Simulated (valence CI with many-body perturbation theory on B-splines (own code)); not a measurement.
## Forbidden lines of Rf³¹⁺

Calculated by relativistic CI+MBPT: five valence electrons over a frozen Dirac-Fock core [Xe] 4f14, a basis of 7 s, 7 p, 8 d, 6 f, 4 g, 1 h functions for each j, with the one-electron correlation potential Σ1 (screened to all orders), the two-electron term Σ2, the three-electron term Σ3, Breit, model QED; selected single and double excitations, second order for the rest (own B-spline code, finite nucleus).

The last digits are not significant, and no measured levels were compared; by estimate large intervals hold to a few tenths of a per cent, small ones and those within an open d or f shell to about a per cent. Only levels of the ground parity were solved; by the run's estimate the other parity begins above the list, which can be wrong where configurations are misplaced.

Lines 51 to 100 of 120 in falling wavelength, among levels below 831730 cm⁻¹, chosen from the decays that carry over 1 % of a level's rate. Wavelengths and rates use the calculated energies. Electric multipoles are in the length gauge, E1 and E2 with the static RPA response of the core. Weak lines are less certain than strong ones. Lines between different terms over intervals too small for the method are left out, as are lines whose strength nearly cancels. The highest levels of a list are the least certain.

Levels are named by their leading jj configuration (3d3/2^4 stands for four electrons in 3d with j = 3/2), which in mixed levels can hold well under half, so a name can repeat and another be missing. Letters in brackets count levels of one name in rising energy.

| λ vac (Å) | Upper | Lower | Type | A (s⁻¹) | Branch % |
| --- | --- | --- | --- | --- | --- |
| 515.7 | (5d3/2 5d5/2^4) J=5/2 [a] | (5d3/2^2 5d5/2^3) J=7/2 [a] | M1 | 7.01e+04 | 16.0 |
| 515.5 | (5d3/2 5d5/2^4) J=9/2 | (5d3/2^2 5d5/2^3) J=7/2 [b] | M1 | 2.83e+04 | 13.2 |
| 514.6 | (5d3/2^3 5d5/2^2) J=3/2 [a] | (5d3/2^4 5d5/2) J=5/2 | M1 | 1.44e+05 | 100.0 |
| 514.3 | (5d3/2^2 5d5/2^3) J=13/2 | (5d3/2^3 5d5/2^2) J=11/2 | M1 | 2.22e+04 | 99.2 |
| 514.2 | (5d3/2^2 5d5/2^3) J=3/2 [b] | (5d3/2^3 5d5/2^2) J=1/2 | M1 | 1.05e+04 | 13.8 |
| 505.8 | (5d3/2 5d5/2^4) J=9/2 | (5d3/2^2 5d5/2^3) J=9/2 [b] | M1 | 8.80e+04 | 41.1 |
| 504.2 | (5d3/2 5d5/2^4) J=3/2 [a] | (5d3/2^2 5d5/2^3) J=5/2 [b] | M1 | 4.17e+04 | 11.2 |
| 502.4 | (5d3/2^2 5d5/2^3) J=7/2 [b] | (5d3/2^3 5d5/2^2) J=5/2 [b] | M1 | 2.86e+03 | 5.1 |
| 502.2 | (5d3/2^2 5d5/2^3) J=3/2 [a] | (5d3/2^3 5d5/2^2) J=3/2 [a] | M1 | 1.31e+05 | 47.4 |
| 500.2 | (5d3/2 5d5/2^4) J=3/2 [a] | (5d3/2^2 5d5/2^3) J=3/2 [a] | M1 | 1.49e+05 | 40.1 |
| 499.9 | (5d3/2 5d5/2^4) J=5/2 [b] | (5d3/2^2 5d5/2^3) J=3/2 [b] | M1 | 5.14e+04 | 21.7 |
| 498.3 | (5d3/2^2 5d5/2^3) J=5/2 [b] | (5d3/2^3 5d5/2^2) J=3/2 [a] | M1 | 2.21e+04 | 14.2 |
| 496.3 | (5d3/2^2 5d5/2^3) J=5/2 [c] | (5d3/2^3 5d5/2^2) J=5/2 [b] | M1 | 5.06e+03 | 2.6 |
| 494.1 | (5d3/2^2 5d5/2^3) J=3/2 [b] | (5d3/2^3 5d5/2^2) J=5/2 [b] | M1 | 3.92e+04 | 51.7 |
| 493.4 | (5d3/2^2 5d5/2^3) J=9/2 [b] | (5d3/2^3 5d5/2^2) J=9/2 | M1 | 1.02e+05 | 56.5 |
| 491.9 | (5d3/2 5d5/2^4) J=11/2 | (5d3/2^2 5d5/2^3) J=13/2 | M1 | 3.24e+04 | 13.7 |
| 490.0 | (5d3/2^2 5d5/2^3) J=5/2 [b] | (5d3/2^3 5d5/2^2) J=7/2 [a] | M1 | 5.09e+04 | 32.8 |
| 485.9 | (5d3/2 5d5/2^4) J=3/2 [a] | (5d3/2^2 5d5/2^3) J=1/2 [a] | M1 | 1.08e+05 | 29.0 |
| 484.5 | (5d3/2^2 5d5/2^3) J=7/2 [b] | (5d3/2^3 5d5/2^2) J=9/2 | M1 | 3.06e+04 | 54.8 |
| 482.7 | (5d3/2^3 5d5/2^2) J=9/2 | (5d3/2^4 5d5/2) J=5/2 | E2 | 1.56e+02 | 77.9 |
| 481.8 | (5d3/2^2 5d5/2^3) J=1/2 [b] | (5d3/2^3 5d5/2^2) J=1/2 | M1 | 6.51e+04 | 46.9 |
| 481.3 | (5d3/2 5d5/2^4) J=7/2 [a] | (5d3/2^2 5d5/2^3) J=9/2 [a] | M1 | 9.74e+04 | 32.4 |
| 478.9 | (5d3/2^2 5d5/2^3) J=7/2 [a] | (5d3/2^3 5d5/2^2) J=5/2 [a] | M1 | 4.02e+04 | 24.6 |
| 478.9 | (5d3/2^2 5d5/2^3) J=7/2 [c] | (5d3/2^3 5d5/2^2) J=7/2 [b] | M1 | 3.89e+04 | 40.0 |
| 471.1 | (5d3/2^2 5d5/2^3) J=9/2 [b] | (5d3/2^3 5d5/2^2) J=11/2 | M1 | 3.31e+04 | 18.3 |
| 467.2 | (5d3/2 5d5/2^4) J=5/2 [a] | (5d3/2^2 5d5/2^3) J=5/2 [a] | M1 | 3.30e+05 | 75.5 |
| 466.1 | (5d3/2^3 5d5/2^2) J=5/2 [b] | (5d3/2^4 5d5/2) J=5/2 | M1 | 2.04e+03 | 56.2 |
| 466.1 | (5d3/2^3 5d5/2^2) J=5/2 [b] | (5d3/2^4 5d5/2) J=5/2 | E2 | 7.16e+02 | 19.8 |
| 465.6 | (5d3/2 5d5/2^4) J=11/2 | (5d3/2^2 5d5/2^3) J=9/2 [a] | M1 | 4.25e+04 | 18.0 |
| 465.2 | (5d3/2 5d5/2^4) J=7/2 [a] | (5d3/2^2 5d5/2^3) J=7/2 [a] | M1 | 8.43e+04 | 28.0 |
| 459.9 | (5d3/2^2 5d5/2^3) J=3/2 [c] | (5d3/2^3 5d5/2^2) J=3/2 [b] | M1 | 2.47e+04 | 43.0 |
| 459.7 | (5d3/2 5d5/2^4) J=11/2 | (5d3/2^2 5d5/2^3) J=11/2 | M1 | 1.35e+05 | 57.5 |
| 458.0 | (5d3/2^2 5d5/2^3) J=7/2 [c] | (5d3/2^3 5d5/2^2) J=5/2 [b] | M1 | 1.77e+04 | 18.2 |
| 456.7 | (5d3/2^2 5d5/2^3) J=9/2 [b] | (5d3/2^3 5d5/2^2) J=7/2 [a] | M1 | 2.87e+04 | 15.9 |
| 451.0 | (5d3/2^2 5d5/2^3) J=5/2 [c] | (5d3/2^3 5d5/2^2) J=3/2 [a] | M1 | 2.85e+04 | 14.9 |
| 450.6 | (5d3/2 5d5/2^4) J=5/2 [b] | (5d3/2^2 5d5/2^3) J=5/2 [b] | M1 | 6.83e+04 | 28.8 |
| 449.5 | (5d3/2^3 5d5/2^2) J=1/2 | (5d3/2^4 5d5/2) J=5/2 | E2 | 4.45e+02 | 50.7 |
| 449.2 | (5d3/2^2 5d5/2^3) J=3/2 [b] | (5d3/2^3 5d5/2^2) J=3/2 [a] | M1 | 2.07e+04 | 27.2 |
| 449.1 | (5d3/2^2 5d5/2^3) J=7/2 [b] | (5d3/2^3 5d5/2^2) J=7/2 [a] | M1 | 1.99e+03 | 3.6 |
| 447.4 | (5d3/2 5d5/2^4) J=5/2 [b] | (5d3/2^2 5d5/2^3) J=3/2 [a] | M1 | 2.12e+04 | 9.0 |
| 446.3 | (5d3/2^3 5d5/2^2) J=7/2 [b] | (5d3/2^4 5d5/2) J=5/2 | M1 | 2.60e+03 | 96.8 |
| 444.2 | (5d3/2^2 5d5/2^3) J=5/2 [c] | (5d3/2^3 5d5/2^2) J=7/2 [a] | M1 | 6.41e+04 | 33.6 |
| 443.0 | (5d3/2^2 5d5/2^3) J=7/2 [c] | (5d3/2^3 5d5/2^2) J=9/2 | M1 | 3.79e+04 | 39.0 |
| 440.6 | (5d3/2 5d5/2^4) J=9/2 | (5d3/2^2 5d5/2^3) J=9/2 [a] | M1 | 3.02e+03 | 1.4 |
| 440.0 | (5d3/2^2 5d5/2^3) J=9/2 [c] | (5d3/2^3 5d5/2^2) J=7/2 [b] | M1 | 4.03e+04 | 75.4 |
| 438.4 | (5d3/2^2 5d5/2^3) J=5/2 [d] | (5d3/2^3 5d5/2^2) J=3/2 [b] | M1 | 3.95e+04 | 41.5 |
| 436.9 | (5d3/2^2 5d5/2^3) J=3/2 [a] | (5d3/2^3 5d5/2^2) J=5/2 [a] | M1 | 7.73e+04 | 27.9 |
| 435.3 | (5d3/2 5d5/2^4) J=9/2 | (5d3/2^2 5d5/2^3) J=11/2 | M1 | 2.88e+04 | 13.5 |
| 434.0 | (5d3/2^2 5d5/2^3) J=5/2 [b] | (5d3/2^3 5d5/2^2) J=5/2 [a] | M1 | 1.64e+03 | 1.1 |
| 427.0 | (5d3/2 5d5/2^4) J=9/2 | (5d3/2^2 5d5/2^3) J=7/2 [a] | M1 | 4.25e+04 | 19.8 |

Time and hardware: the run behind this took 5.6 min of wall time on one thread of Arm Neoverse V1. The host was shared with other jobs.
